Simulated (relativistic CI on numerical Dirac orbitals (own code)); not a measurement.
Method of calculation: Dirac-Coulomb-Breit CI, KLI orbitals optimised for each configuration, QED by a radiative potential, unscaled Slater integrals (own radial code, finite nucleus).

The strongest absorption lines from the ground level of an ion, among the configurations computed and to levels below about 416 eV (vacuum wavelength in Å, gf): 33.132 (4.2), 34.403 (5.4), 49.659 (3.6), 50.366 (9.1), 53.207 (4.4), 60.100 (1.8), 61.280 (2.3), 62.571 (1.8).

(1) Which ion is it?
A. No32+
B. Hs40+
C. Db35+
D. Hs38+

Results:

(1) D. Hs38+ has 70 electrons and the ground level 5s2 5p6 5d2 3F_2; the strongest line goes to 5s2 5p6 5d 5f 3G°_3. The pattern of lines fixes the number of electrons, and along that sequence the line energies rise steadily with the charge (about as its square where n changes within one kind of shell, about linearly where n is kept but much faster in heavy ions where fine structure, which grows about as Z⁴, sets the gap, and irregularly where shells cross), which fixes Z. Configurations outside the model, such as inner-shell arrays, can give stronger lines. At this charge energies of transitions that change n are usually good to better than 1 %, and those within a shell (Δn = 0) to a few per cent. Terms inside the open d or f shell come out 10 to 20 % too wide with unscaled integrals.

LS names give the leading component of a level, which can be under half, so a name can repeat, a term be missing and a line seem to break the LS rules.

Run time: the run behind this took 2.9 s of wall time on one thread of Arm Neoverse N1. The host was shared, so the time is rough.
